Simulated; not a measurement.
Match the barriers

Saddle point of CH₁₃FSi₄, closed shell (CH₁₂Si₄ ([CH3][Si]([SiH3])([SiH3])[SiH3]) + HF → CH₉FSi₃ ([CH3][Si]([F])([SiH3])[SiH3]) + SiH₄; bonds formed: Si1–F7, Si2–H6; bonds broken: Si1–Si2, H6–F7), PBE0-D4/def2-TZVP structure:

```
19
angstrom
Si -0.1549 -0.4192 0.0557
Si 2.2723 0.5013 -0.2824
Si -0.6773 1.7830 -0.7042
Si -1.3292 -0.3725 2.0818
C -0.7085 -1.5403 -1.3351
H 1.5329 -0.9182 0.4691
F 0.9293 -1.8992 0.8909
H 2.2102 0.5667 -1.7630
H 2.0845 1.8411 0.3269
H 3.6164 -0.0166 0.1138
H -2.1135 1.6963 -1.1077
H 0.0920 2.3159 -1.8634
H -0.5753 2.7601 0.4144
H -2.5326 0.4944 1.9468
H -1.7484 -1.7331 2.5064
H -0.4442 0.2194 3.1204
H -1.6623 -1.1884 -1.7348
H 0.0215 -1.5235 -2.1485
H -0.8129 -2.5675 -0.9872
```

Basis: def2-TZVPP, with def2-QZVPP for the basis limit; cores frozen in the correlated methods. Extrapolation: Hartree–Fock as exp(−7.88 √X), correlation as X^−2.97. Four methods, as single points on the PBE0-D4 structures, gave these electronic barriers from the start structure: 1.158, 1.731, 1.950, 2.678 eV.

The methods were, in alphabetical order, CCSD(T), HF, PBE0-D4, SPW92. Which gave which? (A judgement: the text doesn't fix the answer.)

Computed: SPW92 1.158; PBE0-D4 1.731; CCSD(T) 1.950; HF 2.678 eV. For comparison, CCSD(T) at an estimated basis limit (MP2 extrapolated from triple and quadruple zeta, plus CCSD(T) − MP2 in triple zeta) gives 1.893 eV.

The T1 diagnostic stays at or below 0.015.

Labels in which every atom is bracketed show which atoms are joined, not bond orders.

For scale, one of the runs: CCSD(T)/def2-TZVPP, 412 basis functions, launched by `dft run in.yaml --threads 4 --pin off --events-out ev --progress --plain --max-ram 66560MiB --backend cuda --devices 0, --max-vram 37GiB`. The run took 21 s on 4 CPU threads of an AMD EPYC 7R13 and a share of one NVIDIA H100 (shared host), with 1 GiB of host memory at its peak.
